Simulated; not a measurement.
CH5ClNSc, SMILES `[CH3][Sc]([NH2])[Cl]`. Charge 0, multiplicity 1.

```xyz
9

C    -0.0264    0.1323    1.6139
Sc    0.3501    0.5315   -0.4898
N    -0.3536   -0.8039   -1.7386
Cl    1.4983    2.4251   -1.1909
H     0.5428    0.7899    2.2813
H     0.2236   -0.9032    1.8814
H    -1.0890    0.2675    1.8592
H    -0.2881   -0.7986   -2.7490
H    -0.8577   -1.6405   -1.4676
```

(1) What are the harmonic wavenumbers in cm⁻¹ at PBE0-D4/def2-TZVP (finite differences of forces, unscaled)? (An estimate is asked.)

Answers

(1) The program gave: 12i, 65, 101, 121, 314, 375, 389, 399, 479, 539, 540, 678, 1155, 1417, 1421, 1537, 2998, 3072, 3092, 3535, 3627.

Wall time of a run on this molecule: PBE0-D4/def2-TZVP vibrational analysis, 2.2 min. It ran on 4 threads of Arm Neoverse V1. Shared host; development build.
